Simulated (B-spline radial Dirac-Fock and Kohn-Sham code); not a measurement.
# Core and valence levels of Md⁷³⁺

System: the Md⁷³⁺ ion in the configuration [Ar] 3d10; nuclear rms radius 5.8921 fm (A = 258).

The run's input, task.json:

```json
{"items": [{
  "Z": 101,
  "q": 73,
  "cfg": [[1, 0, 2], [2, 0, 2], [2, 1, 6], [3, 0, 2], [3, 1, 6], [3, 2, 10]],
  "A": 258,
  "rrms": 5.8921,
  "do": ["binding"]
}]}
```

Run with: `python xray_run.py task.json out`

Calculated with a radial B-spline solver, using Dirac-Fock energy differences between relaxed states, corrected for Breit and QED terms. Correlation and solid-state effects are left out. Energies are counted from the vacuum level.

All terms are in eV, carry their sign (relaxation lowers the binding energy) and add up to the binding energy; ⟨r⟩ is the mean radius of the orbital in the initial state.

```
subshell  −ε (Koopmans)  relaxation    Breit      QED  binding energy  ⟨r⟩ (bohr)
      1s       151882.0      -62.85  -662.97  -359.66        150796.5       0.012
      2s        33692.3      -21.78   -88.38   -64.08         33518.1       0.049
   2p1/2        32775.0      -27.34  -146.20    -8.71         32592.8       0.039
   2p3/2        26570.9      -20.43   -72.04    -9.47         26468.9       0.050
      3s        12292.9       -3.42   -20.78   -15.80         12252.9       0.125
   3p1/2        11888.5       -4.35   -33.56    -2.85         11847.7       0.116
   3p3/2        10340.2       -2.90   -16.07    -3.03         10318.2       0.135
   3d3/2         9747.4       -4.43   -15.27     0.62          9728.3       0.116
   3d5/2         9448.4       -3.79   -10.61    -0.07          9433.9       0.121
```

For the deepest level, K (1s), the Breit terms make up -0.440 % of the binding energy, QED -0.239 % and orbital relaxation -0.042 %.

Spin-orbit splittings: 2p 6123.8 eV, 3p 1529.5 eV, 3d 294.4 eV.

Going to the tabulated ground configuration of the next ion removes an electron from M5 (3d5/2), computed at 9433.9 eV. NIST lists 9430 ± 90 eV as the ionisation energy of this species (theoretical), -3.93 eV from the computed value, within the stated uncertainty.
